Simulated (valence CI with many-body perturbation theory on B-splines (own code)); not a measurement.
Values are calculated unless marked as measured or tabulated.
## Lv12+: magnetic and hyperfine properties of the levels

Level of theory: configuration interaction combined with many-body perturbation theory (CI+MBPT): four valence electrons over a frozen Dirac-Fock core [Rn] 5f14, radial functions for each j: 9 s, 9 p, 10 d, 8 f, 5 g, 3 h, 1 i, with the one-electron correlation potential Σ1 (screened to all orders), the two-electron term Σ2, the three-electron term Σ3, Breit, model QED; selected single and double excitations, second order for the rest, scaled by the run's own slope (own B-spline code, finite nucleus).

No measured levels were compared; by estimate terms of the open shell hold to 2 to 4 % of their energy, and close levels can change places. Core correlation moves these levels by up to 16000 cm⁻¹, and in measured spectra 5 to 20 % of such shifts remained as error; rates that hang on mixing are uncertain with them. The list stops below the first excitations out of the core. The start configuration was taken from a lighter ion of the sequence.

A/g_I is the dipole constant over the nuclear g factor μ/I (μ in nuclear magnetons, uniformly magnetised nucleus), B/Q the quadrupole constant per barn. Both hold the static response of the core; the bare values leave it out. Large factors of s and p1/2 electrons are usually good to 5 to 10 %; those of open d and f shells near neutrality can be off by tens of per cent, and small factors of p3/2, d and f electrons come from cancelling terms and can be off by a factor of two or in sign, in half-filled shells by more. B is blank for J = 1/2, where it vanishes, and for nearly pure S terms. Energies count from the lowest level. Levels with J = 0 are left out.

Levels are named by their leading jj configuration (3d3/2^4 stands for four electrons in 3d with j = 3/2), which in mixed levels can hold well under half, so a name can repeat and another be missing. Letters in brackets count levels of one name in rising energy.

```tsv
Level	E (cm⁻¹)	g	A/g_I (MHz)	A/g_I bare	B/Q (MHz/b)	B/Q bare
(6d3/2^3 6d5/2) J=1	49445	1.500	-4620	-1160	1360	1020
(6d3/2^3 6d5/2) J=4	64571	1.077	1100	4310	-475	-1620
(6d3/2^3 6d5/2) J=2	65032	1.233	-1350	2430	5320	4420
(6d3/2^3 6d5/2) J=3	69415	1.142	-174	3670	4230	3090
(6d3/2^2 6d5/2^2) J=2 [a]	110490	1.250	-711	619	2940	2840
(6d3/2^2 6d5/2^2) J=4 [a]	113710	1.154	59.9	3310	-2600	-3020
(6d3/2^2 6d5/2^2) J=3 [a]	114850	1.171	56.0	2560	1130	962
(6d3/2^2 6d5/2^2) J=5	120720	1.087	1280	3890	3980	3050
(6d3/2^2 6d5/2^2) J=1	123190	1.113	-967	3490	977	665
(6d3/2^2 6d5/2^2) J=6	125110	1.080	1180	4160	5090	3810
(6d3/2^2 6d5/2^2) J=3 [b]	128520	1.083	1100	4710	998	782
(6d3/2^2 6d5/2^2) J=2 [b]	129630	1.102	1650	4590	2460	2010
(6d3/2^2 6d5/2^2) J=4 [b]	130040	1.035	1830	4370	-1010	-575
(6d3/2^2 6d5/2^2) J=2 [c]	143870	0.984	2920	6220	-978	-1120
(6d3/2^2 6d5/2^2) J=4 [c]	149050	1.200	-725	2800	8380	7220
(6d3/2^2 6d5/2^2) J=2 [d]	161150	1.149	74.5	3910	-3230	-2530
(6d3/2 6d5/2^3) J=4 [a]	175050	1.161	522	2790	-5410	-5070
(6d3/2 6d5/2^3) J=3 [a]	175450	1.192	225	2030	1030	1470
(6d3/2 6d5/2^3) J=1 [a]	180680	0.958	3780	3440	1510	905
(6d3/2 6d5/2^3) J=5	182960	1.145	615	3520	-3180	-2900
(6d3/2 6d5/2^3) J=6	184760	1.085	1350	3840	7240	6700
(6d3/2 6d5/2^3) J=2 [a]	189780	1.051	1630	4510	3810	2670
(6d3/2 6d5/2^3) J=3 [b]	193030	1.091	1280	3900	2010	2600
(6d3/2 6d5/2^3) J=1 [b]	207010	1.426	-3860	676	-3130	-2380
(6d3/2 6d5/2^3) J=3 [c]	207980	1.067	1630	4250	6240	5010
(6d3/2 6d5/2^3) J=4 [b]	210050	1.053	2150	4620	6730	6320
(6d3/2 6d5/2^3) J=2 [b]	213040	1.130	528	3660	-8360	-6960
(6d3/2^3 7s) J=1	224150	0.301	-134000	-123000	-3110	-2860
(6d3/2^3 7s) J=2	230850	1.099	134000	126000	-6150	-5690
(6d5/2^4) J=4	245940	1.166	639	2970	-5640	-4390
(6d5/2^4) J=2	255470	1.095	2140	3120	3590	2610
(6d3/2^2 6d5/2 7s) J=3 [a]	275470	1.230	73800	70700	-2560	-2810
(6d3/2^2 6d5/2 7s) J=2 [a]	277700	1.255	29300	29900	1020	575
(6d3/2^2 6d5/2 7s) J=1 [a]	283320	1.829	95800	91700	1590	1090
(6d3/2^2 6d5/2 7s) J=4 [a]	287020	1.155	38800	38800	3900	2600
```

Time and hardware: the run behind this took 5.8 min of wall time on one thread of Intel Xeon at 2.3 GHz. The host was shared, so the time is rough.
